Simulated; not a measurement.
The numbers below are computed, except where a source is named.
Ionisation ladder of hafnium, from Hf XLV to Hf LXVI. Each ion is in the ground configuration listed by NIST, and IE = E(next ion) - E(this ion). Level of theory: scalar-relativistic Kohn-Sham, LDA (Slater exchange, VWN5 correlation), spin-polarised, spherical densities, finite nucleus; open shells are filled with parallel spins first (spin-orbit coupling, left out, can overturn this in heavy ions); Fermi nuclear charge, rms radius 5.347 fm (a radial shooting solver on a logarithmic mesh with Libxc functionals).

species    configuration  E (hartree)  IE, Delta-SCF (eV)  IE, NIST (eV)    kind  error (eV)
Hf XLV         [Ar] 3d10  -13750.3846              3764.8           3741  theory       +23.8
Hf XLVI         [Ar] 3d9  -13612.0323              3886.6           3858  theory       +28.6
Hf XLVII        [Ar] 3d8  -13469.2010              4009.6           3984  theory       +25.6
Hf XLVIII       [Ar] 3d7  -13321.8513              4133.5           4118  theory       +15.5
Hf XLIX         [Ar] 3d6  -13169.9490              4258.1           4246  theory       +12.1
Hf L            [Ar] 3d5  -13013.4665              4418.3           4372  theory       +46.3
Hf LI           [Ar] 3d4  -12851.0968              4548.2           4573  theory       -24.8
Hf LII          [Ar] 3d3  -12683.9527              4679.2           4703  theory       -23.8
Hf LIII         [Ar] 3d2  -12511.9964              4811.0           4846  theory       -35.0
Hf LIV          [Ar] 3d1  -12335.1954              4943.5           4980  theory       -36.5
Hf LV               [Ar]  -12153.5241              5445.1           5350  theory       +95.1
Hf LVI      [Ne] 3s2 3p5  -11953.4213              5561.9           5468  theory       +93.9
Hf LVII     [Ne] 3s2 3p4  -11749.0253              5677.2           5595  theory       +82.2
Hf LVIII    [Ne] 3s2 3p3  -11540.3929              5826.4           5713  theory      +113.4
Hf LIX      [Ne] 3s2 3p2  -11326.2762              5946.0           6149  theory      -203.0
Hf LX       [Ne] 3s2 3p1  -11107.7649              6063.9           6284  theory      -220.1
Hf LXI          [Ne] 3s2  -10884.9197              6562.4           6545  theory       +17.4
Hf LXII         [Ne] 3s1  -10643.7562              6689.8           6674  theory       +15.8
Hf LXIII            [Ne]  -10397.9097             15047.6          14678  theory      +369.6
Hf LXIV     [He] 2s2 2p5   -9844.9202             15366.3          14999  theory      +367.3
Hf LXV      [He] 2s2 2p4   -9280.2195             15679.1          15351  theory      +328.1
Hf LXVI     [He] 2s2 2p3   -8704.0241             16102.4          15680  theory      +422.4

Reference values: NIST Atomic Spectra Database (exp. = measured, semi-emp. = semi-empirical, theory = theoretical value adopted there). The ionisation energy per charge of the ion left behind rises most, in proportion, at Hf LXIII ([Ne]), from 107.90 to 238.85 eV. Open shells are spherical and high-spin; term and fine-structure splittings are not resolved. Spin-orbit splitting is averaged out at the scalar-relativistic level.

Cost: 23 timed runs behind this needed 0.06 to 0.15 s of wall time each (median 0.11 s), on one thread (processor not recorded).
